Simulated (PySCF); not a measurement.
## Excitation energy of Po by level of theory

Po [Xe] 4f14 5d10 6s2 6p4 (3P) → Po [Xe] 4f14 5d10 6s1 6p4 6d1 (high-spin determinant), as a difference of total energies. All numbers are calculated (PySCF 2.14, a scalar-relativistic core potential, in aug-cc-pwCVDZ-PP with ECP60MDF (6s5p4d1f, 48 functions)). Correlated levels: valence: 5s2 5p6 5d10 frozen; valence and next inner shell: nothing frozen outside the core potential. The calculations carry no spin-orbit coupling.

```csv
method,excitation energy (cm⁻¹)
UHF,143140
LDA,153600
PBE,149870
PBE0,149980
r2SCAN,150120
HSE06,150220
wB97M-V,151230
r2SCANh,150200
B3LYP,152130
MP2 (valence),145590
SCS-MP2 (valence),145700
MP2 (valence and next inner shell),152540
SCS-MP2 (valence and next inner shell),151200
```

Spin-orbit coupling is strong in these open shells (close to jj coupling). The scalar numbers leave it out and a first-order estimate fails, so it can dominate the gap to the real levels.

The upper state lies above the first ionisation limit, where it may autoionise and the basis confines it.

The promoted electron is Rydberg-like, and one or two diffuse shells describe it only roughly, which tends to raise the upper state.

In the upper state the promoted electron has a positive orbital energy at LDA, PBE, PBE0, r2SCAN, HSE06, r2SCANh, B3LYP, so the basis confines it.

One determinant can mix LS terms or lose the atom's symmetry, so its energy needn't be that of a pure term.
